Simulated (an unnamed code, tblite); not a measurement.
Two members of one family (Hexadecafluorophthalocyanine complexes), computed with the unnamed code in the gas phase. HOMO and LUMO are taken over both spins. Binding counts from free atoms in the multiplicity of their measured ground term, without zero-point energy. Singlets are spin-restricted. The spins of the ions were chosen, not always searched. Names give formal oxidation states. A dash marks a value that wasn't run or was left out as unsound. The structures are stationary points that may keep the symmetry of their start. Remarks come from the PBE and PBE0 runs and from stability tests at other levels; not every state was tested. HOMO above LUMO (over both spins in singlets and doublets, within one spin in higher multiplets; at PBE or PBE0), or a gap under 0.15 eV within one spin, warns that the state may not be the lowest or that an electron is smeared out.

First: MnN hexadecafluorophthalocyanine (singlet, charge 0, PBE-D4/def2-SVP geometry).

```xyz
58

F     0.9875    7.2432    2.8389
C     1.0725    5.9207    2.7030
C     1.7968    5.1809    3.6670
F     2.3697    5.8298    4.6787
C     1.9171    3.7818    3.5660
F     2.6040    3.1233    4.4946
C     1.3037    3.1487    2.4785
C     0.5775    3.8898    1.5136
C     0.4506    5.2806    1.6144
F    -0.2237    6.0129    0.7325
C     0.0816    2.9241    0.5423
N    -0.6531    3.2770   -0.4992
C    -1.1368    2.3921   -1.3549
N    -0.9611    1.0215   -1.3492
C    -1.6538    0.4957   -2.4221
N    -1.7568   -0.7738   -2.7805
C    -1.1908   -1.7497   -2.0898
N    -0.4121   -1.6450   -0.9546
C    -0.0431   -2.9197   -0.5686
N     0.6949   -3.2722    0.4706
C     1.1754   -2.3877    1.3286
N     1.0347   -1.0142    1.2999
C     1.6901   -0.4925    2.3978
N     1.7964    0.7774    2.7540
C     1.2276    1.7535    2.0663
N     0.4854    1.6532    0.9050
C     2.2782   -1.5743    3.1765
C     3.0280   -1.5905    4.3590
F     3.3536   -0.4876    5.0253
C     3.4546   -2.8392    4.8492
F     4.1782   -2.9064    5.9667
C     3.1281   -4.0377    4.1734
F     3.5557   -5.1954    4.6760
C     2.3688   -4.0187    2.9896
F     2.0813   -5.1685    2.3869
C     1.9520   -2.7745    2.4990
C    -0.6109   -3.8931   -1.4916
C    -0.5476   -5.2908   -1.5496
F     0.1209   -6.0238   -0.6638
C    -1.2233   -5.9367   -2.6021
F    -1.1862   -7.2644   -2.7057
C    -1.9487   -5.1965   -3.5642
F    -2.5714   -5.8522   -4.5430
C    -2.0175   -3.7924   -3.4990
F    -2.7127   -3.1347   -4.4220
C    -1.3379   -3.1522   -2.4559
C    -2.3130    1.5699   -3.1530
C    -3.1300    1.5798   -4.2908
F    -3.4630    0.4761   -4.9521
C    -3.6075    2.8221   -4.7462
F    -4.3814    2.8851   -5.8295
C    -3.2805    4.0216   -4.0713
F    -3.7569    5.1740   -4.5411
C    -2.4662    4.0089   -2.9235
F    -2.1850    5.1571   -2.3160
C    -1.9849    2.7717   -2.4762
Mn    0.3773    0.0403   -0.2536
N     1.6137    0.1717   -1.0838
```

```json
{"level": "PBE-D4/def2-SVP", "HOMO (eV)": "-5.25", "LUMO (eV)": "-4.15", "gap (eV)": "1.11", "vertical IE (eV)": "6.87", "binding per atom (eV)": "6.18"}
{"level": "r2SCAN-D4/def2-SVP", "HOMO (eV)": "-5.70", "LUMO (eV)": "-4.33", "gap (eV)": "1.37", "vertical IE (eV)": "7.05", "binding per atom (eV)": "5.79"}
{"level": "B3LYP-D4/6-31G", "HOMO (eV)": "-6.22", "LUMO (eV)": "-4.10", "gap (eV)": "2.12", "vertical IE (eV)": "–", "binding per atom (eV)": "5.29"}
{"level": "PBE0-D4/def2-SVP", "HOMO (eV)": "-6.20", "LUMO (eV)": "-3.95", "gap (eV)": "2.25", "vertical IE (eV)": "7.17", "binding per atom (eV)": "5.85"}
```

Metal–donor distances: 5 × N 1.49 to 1.99 Å. The relaxed triplet lies at 1.08 eV (PBE-D4/def2-SVP) to 1.13 eV (B3LYP-D4/def2-SVP) from the singlet. Remarks: gap within one spin near zero at PBE or PBE0 (+1 doublet).

Second: CrCl hexadecafluorophthalocyanine (quartet, charge 0, PBE-D4/def2-SVP geometry; oxidised ion quintet).

```xyz
58

F     7.442   -2.467   -0.593
C     6.321   -1.952   -0.088
C     6.324   -1.491    1.249
F     7.447   -1.588    1.961
C     5.166   -0.939    1.828
F     5.211   -0.516    3.087
C     4.010   -0.863    1.040
C     4.007   -1.325   -0.302
C     5.160   -1.872   -0.879
F     5.200   -2.315   -2.133
C     2.665   -1.095   -0.818
N     2.296   -1.407   -2.051
C     1.081   -1.186   -2.529
N     0.004   -0.620   -1.869
C    -1.077   -0.579   -2.734
N    -2.292   -0.114   -2.487
C    -2.655    0.405   -1.324
N    -1.880    0.554   -0.187
C    -2.652    1.138    0.804
N    -2.283    1.446    2.037
C    -1.066    1.231    2.513
N     0.011    0.663    1.854
C     1.091    0.622    2.718
N     2.304    0.152    2.475
C     2.669   -0.361    1.310
N     1.895   -0.510    0.172
C     0.699    1.201    3.997
C     1.397    1.411    5.193
F     2.672    1.068    5.354
C     0.709    2.011    6.264
F     1.330    2.227    7.422
C    -0.647    2.392    6.135
F    -1.258    2.957    7.175
C    -1.347    2.185    4.931
F    -2.619    2.561    4.850
C    -0.662    1.585    3.867
C    -3.987    1.392    0.279
C    -5.131    1.965    0.847
F    -5.169    2.412    2.099
C    -6.285    2.066    0.048
F    -7.399    2.601    0.547
C    -6.288    1.605   -1.288
F    -7.404    1.721   -2.006
C    -5.137    1.032   -1.859
F    -5.180    0.613   -3.121
C    -3.989    0.929   -1.063
C    -0.678   -1.134   -4.020
C    -1.368   -1.316   -5.225
F    -2.641   -0.969   -5.388
C    -0.673   -1.895   -6.303
F    -1.288   -2.092   -7.468
C     0.683   -2.278   -6.175
F     1.301   -2.821   -7.223
C     1.377   -2.090   -4.965
F     2.651   -2.461   -4.885
C     0.683   -1.517   -3.891
Cr   -0.062   -0.197    0.068
Cl   -0.685   -2.179    0.752
```

Q: What does the change do? Estimate second minus first.

A: 
```csv
level,Δ HOMO (eV),Δ LUMO (eV),Δ gap (eV),Δ vertical IE (eV),Δ binding per atom (eV)
PBE-D4/def2-SVP,-0.22,-0.24,-0.02,0.02,-0.02
r2SCAN-D4/def2-SVP,-0.03,-0.20,-0.17,0.03,0.00
B3LYP-D4/6-31G,-0.05,-0.24,-0.19,–,0.05
PBE0-D4/def2-SVP,-0.04,-0.21,-0.18,0.03,0.02
```

Metal–donor distances: 4 × N 1.98 Å, 1 × Cl 2.19 Å. Remarks: spin-contaminated (⟨S²⟩ up to 1.76) (doublet).

Time and hardware: inputs of 58 atoms, on AMD EPYC 7R13. For example: B3LYP-D4/6-31G single point in the unnamed code (2 runs), 12 to 17 s each on one NVIDIA H100 GPU, with 4 threads; PBE-D4/def2-SVP single point in the unnamed code (6 runs), 8 to 27 s each on one NVIDIA H100 GPU, with 4 threads; r2SCAN-D4/def2-SVP single point in the unnamed code (6 runs), 12 to 28 s each on one NVIDIA H100 GPU, with 4 threads; B3LYP-D4/def2-SVP single point in the unnamed code (2 runs), 14 to 35 s each on one NVIDIA H100 GPU, with 4 threads; PBE0-D4/def2-SVP single point in the unnamed code (6 runs), 14 to 48 s each on one NVIDIA H100 GPU, with 4 threads; PBE-D4/def2-SVP relaxation in the unnamed code (2 runs), 63 to 73 s each on one NVIDIA H100 GPU, with 4 threads. This isn't a like-for-like benchmark. The hosts and some GPUs were shared, so the times are rough. The unnamed code was a development build.
